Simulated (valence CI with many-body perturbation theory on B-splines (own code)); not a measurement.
E1 transitions of Rf70+

Calculated by relativistic CI+MBPT: six valence electrons over a frozen Dirac-Fock core [Ar] 3d10, radial functions for each j: 9 s, 9 p, 8 d, 6 f, 3 g, 1 h, with the one-electron correlation potential Σ1, the two-electron term Σ2, the three-electron term Σ3, Breit, model QED; selected CI, second order for the rest, scaled by the run's own slope (own B-spline code, finite nucleus).

No measured spectrum was set against this ion. As an estimate, large intervals hold to a few tenths of a per cent, small ones and those within an open d or f shell to about a per cent. Among the levels kept, up to 680 cm⁻¹ of a level comes from second order outside the variational space, and about a tenth of that is noise between levels of different J, which matters for small intervals.

Lines 101 to 150 of 154 in falling wavelength, among levels below 911.26 eV, chosen from the strongest by gf and those to the six lowest levels. Wavelengths and rates use the calculated energies. Electric multipoles are in the length gauge with retardation, E1 and E2 with the static RPA response of the core. Weak lines are less certain than strong ones. Lines between different terms over intervals too small for the method are left out, as are lines whose strength nearly cancels. The highest levels of a list are the least certain.

Levels are named by their leading jj configuration (3d3/2^4 stands for four electrons in 3d with j = 3/2), which in mixed levels can hold well under half, so a name can repeat and another be missing. Letters in brackets count levels of one name in rising energy.

| λ vac (Å) | Upper | Lower | A (s⁻¹) | S (a.u.) |
| --- | --- | --- | --- | --- |
| 34.32 | (4s^2 4p1/2 4p3/2^2 4d3/2) J=3 [b] | (4s^2 4p1/2^2 4d3/2^2) J=2 | 7.72e+08 | 1.08e-04 |
| 34.04 | (4s^2 4p1/2 4p3/2^2 4d3/2) J=2 [c] | (4s^2 4p1/2^2 4d3/2^2) J=2 | 6.75e+08 | 6.57e-05 |
| 33.75 | (4s^2 4p1/2 4p3/2^2 4d3/2) J=1 [b] | (4s^2 4p1/2^2 4d3/2^2) J=2 | 5.89e+07 | 3.35e-06 |
| 32.01 | (4s^2 4p1/2^2 4d5/2^2) J=2 | (4s^2 4p1/2^2 4p3/2 4d5/2) J=1 | 9.40e+11 | 7.61e-02 |
| 31.89 | (4s^2 4p1/2^2 4d3/2 4d5/2) J=3 | (4s^2 4p1/2^2 4p3/2 4d3/2) J=3 | 3.15e+11 | 3.53e-02 |
| 31.75 | (4s^2 4p1/2^2 4d5/2^2) J=4 | (4s^2 4p1/2^2 4p3/2 4d5/2) J=3 | 2.52e+12 | 3.59e-01 |
| 31.63 | (4s^2 4p1/2^2 4d3/2 4d5/2) J=4 | (4s^2 4p1/2^2 4p3/2 4d3/2) J=3 | 3.44e+11 | 4.84e-02 |
| 31.54 | (4s^2 4p1/2^2 4p3/2 4d5/2) J=2 | (4s^2 4p1/2^2 4p3/2^2) J=2 | 8.96e+11 | 6.93e-02 |
| 31.48 | (4s^2 4p1/2^2 4d5/2^2) J=2 | (4s^2 4p1/2^2 4p3/2 4d5/2) J=3 | 3.44e+11 | 2.65e-02 |
| 31.34 | (4s^2 4p1/2^2 4d3/2 4d5/2) J=3 | (4s^2 4p1/2^2 4p3/2 4d3/2) J=2 | 5.67e+11 | 6.02e-02 |
| 31.33 | (4s^2 4p1/2^2 4d3/2 4d5/2) J=2 | (4s^2 4p1/2^2 4p3/2 4d3/2) J=3 | 2.86e+10 | 2.17e-03 |
| 31.31 | (4s^2 4p1/2^2 4d3/2 4d5/2) J=2 | (4s^2 4p1/2^2 4p3/2 4d3/2) J=1 | 5.02e+11 | 3.80e-02 |
| 30.95 | (4s^2 4p1/2^2 4d3/2 4d5/2) J=1 | (4s^2 4p1/2^2 4p3/2 4d3/2) J=1 | 6.61e+11 | 2.90e-02 |
| 30.93 | (4s^2 4p1/2^2 4d5/2^2) J=0 | (4s^2 4p1/2^2 4p3/2 4d5/2) J=1 | 2.91e+12 | 4.25e-02 |
| 30.91 | (4s^2 4p1/2^2 4p3/2 4d5/2) J=1 | (4s^2 4p1/2^2 4p3/2^2) J=0 | 1.43e+12 | 6.24e-02 |
| 30.83 | (4s^2 4p1/2^2 4d3/2 4d5/2) J=1 | (4s^2 4p1/2^2 4p3/2 4d3/2) J=0 | 7.03e+11 | 3.05e-02 |
| 30.80 | (4s^2 4p1/2^2 4d3/2 4d5/2) J=2 | (4s^2 4p1/2^2 4p3/2 4d3/2) J=2 | 6.73e+11 | 4.85e-02 |
| 30.45 | (4s^2 4p1/2^2 4d3/2 4d5/2) J=1 | (4s^2 4p1/2^2 4p3/2 4d3/2) J=2 | 8.62e+10 | 3.60e-03 |
| 30.32 | (4s^2 4p1/2^2 4p3/2 4d5/2) J=3 | (4s^2 4p1/2^2 4p3/2^2) J=2 | 2.53e+12 | 2.44e-01 |
| 30.26 | (4s^2 4p1/2^2 4d5/2^2) J=2 | (4s^2 4p1/2^2 4p3/2 4d5/2) J=2 | 1.64e+12 | 1.12e-01 |
| 29.93 | (4s^2 4p1/2^2 4d5/2^2) J=4 | (4s^2 4p1/2^2 4p3/2 4d5/2) J=4 | 6.11e+11 | 7.28e-02 |
| 29.84 | (4s^2 4p1/2^2 4p3/2 4d5/2) J=1 | (4s^2 4p1/2^2 4p3/2^2) J=2 | 1.69e+11 | 6.66e-03 |
| 29.79 | (4s^2 4p1/2^2 4p3/2 4f5/2) J=3 | (4s^2 4p1/2^2 4p3/2 4d3/2) J=3 | 7.57e+10 | 6.91e-03 |
| 29.39 | (4s^2 4p1/2^2 4p3/2 4f5/2) J=2 | (4s^2 4p1/2^2 4p3/2 4d3/2) J=3 | 5.23e+10 | 3.28e-03 |
| 29.37 | (4s^2 4p1/2^2 4p3/2 4f5/2) J=2 | (4s^2 4p1/2^2 4p3/2 4d3/2) J=1 | 1.10e+12 | 6.87e-02 |
| 29.31 | (4s^2 4p1/2^2 4p3/2 4f5/2) J=3 | (4s^2 4p1/2^2 4p3/2 4d3/2) J=2 | 1.54e+12 | 1.34e-01 |
| 29.21 | (4s^2 4p1/2^2 4p3/2 4f5/2) J=1 | (4s^2 4p1/2^2 4p3/2 4d3/2) J=1 | 5.08e+11 | 1.87e-02 |
| 29.10 | (4s^2 4p1/2^2 4p3/2 4f5/2) J=1 | (4s^2 4p1/2^2 4p3/2 4d3/2) J=0 | 5.85e+11 | 2.13e-02 |
| 28.92 | (4s^2 4p1/2^2 4p3/2 4f5/2) J=2 | (4s^2 4p1/2^2 4p3/2 4d3/2) J=2 | 1.92e+11 | 1.14e-02 |
| 28.81 | (4s^2 4p1/2^2 4p3/2 4f5/2) J=4 | (4s^2 4p1/2^2 4p3/2 4d3/2) J=3 | 2.45e+12 | 2.60e-01 |
| 28.76 | (4s^2 4p1/2^2 4p3/2 4f5/2) J=1 | (4s^2 4p1/2^2 4p3/2 4d3/2) J=2 | 6.49e+10 | 2.29e-03 |
| 27.10 | (4s^2 4p1/2^2 4p3/2 4f7/2) J=3 | (4s^2 4p1/2^2 4p3/2 4d3/2) J=3 | 4.15e+09 | 2.85e-04 |
| 27.00 | (4s^2 4p1/2^2 4p3/2 4f7/2) J=4 | (4s^2 4p1/2^2 4p3/2 4d3/2) J=3 | 2.34e+11 | 2.05e-02 |
| 26.70 | (4s^2 4p1/2^2 4p3/2 4f7/2) J=3 | (4s^2 4p1/2^2 4p3/2 4d3/2) J=2 | 8.41e+09 | 5.53e-04 |
| 26.38 | (4s^2 4p1/2^2 4p3/2 4f7/2) J=2 | (4s^2 4p1/2^2 4p3/2 4d3/2) J=3 | 5.11e+09 | 2.32e-04 |
| 26.36 | (4s^2 4p1/2^2 4p3/2 4f7/2) J=2 | (4s^2 4p1/2^2 4p3/2 4d3/2) J=1 | 6.69e+09 | 3.03e-04 |
| 26.00 | (4s^2 4p1/2^2 4p3/2 4f7/2) J=2 | (4s^2 4p1/2^2 4p3/2 4d3/2) J=2 | 1.96e+09 | 8.53e-05 |
| 23.56 | (4s^2 4p1/2^2 4d5/2^2) J=4 | (4s^2 4p1/2^2 4p3/2 4d3/2) J=3 | 3.86e+09 | 2.25e-04 |
| 23.41 | (4s^2 4p1/2^2 4d5/2^2) J=2 | (4s^2 4p1/2^2 4p3/2 4d3/2) J=3 | 1.55e+09 | 4.91e-05 |
| 23.39 | (4s^2 4p1/2^2 4d5/2^2) J=2 | (4s^2 4p1/2^2 4p3/2 4d3/2) J=1 | 1.27e+08 | 4.01e-06 |
| 23.11 | (4s^2 4p1/2^2 4d5/2^2) J=2 | (4s^2 4p1/2^2 4p3/2 4d3/2) J=2 | 9.79e+08 | 2.98e-05 |
| 22.81 | (4s^2 4p1/2^2 4d5/2^2) J=0 | (4s^2 4p1/2^2 4p3/2 4d3/2) J=1 | 8.02e+08 | 4.70e-06 |
| 15.49 | (4s 4p1/2^2 4p3/2^3) J=2 | (4s^2 4p1/2^2 4p3/2^2) J=2 | 6.22e+12 | 5.70e-02 |
| 15.39 | (4s 4p1/2^2 4p3/2^3) J=1 | (4s^2 4p1/2^2 4p3/2^2) J=0 | 3.61e+12 | 1.95e-02 |
| 15.11 | (4s 4p1/2^2 4p3/2^3) J=1 | (4s^2 4p1/2^2 4p3/2^2) J=2 | 8.09e+12 | 4.14e-02 |
| 14.57 | (4s^2 4p1/2 4p3/2^2 4d3/2) J=1 [a] | (4s^2 4p1/2^2 4p3/2^2) J=0 | 3.35e+11 | 1.54e-03 |
| 14.34 | (4s^2 4p1/2 4p3/2^2 4d3/2) J=2 [a] | (4s^2 4p1/2^2 4p3/2^2) J=2 | 5.84e+09 | 4.25e-05 |
| 14.33 | (4s^2 4p1/2 4p3/2^2 4d3/2) J=1 [a] | (4s^2 4p1/2^2 4p3/2^2) J=2 | 7.08e+11 | 3.09e-03 |
| 14.23 | (4s^2 4p1/2 4p3/2^2 4d3/2) J=3 [a] | (4s^2 4p1/2^2 4p3/2^2) J=2 | 2.47e+11 | 2.47e-03 |
| 13.99 | (4s^2 4p1/2 4p3/2^2 4d3/2) J=2 [b] | (4s^2 4p1/2^2 4p3/2^2) J=2 | 9.86e+11 | 6.66e-03 |

The calculation behind this took 9.8 min of wall time on one thread of Intel Xeon at 2.3 GHz. The host was shared with other jobs, which can slow a run.
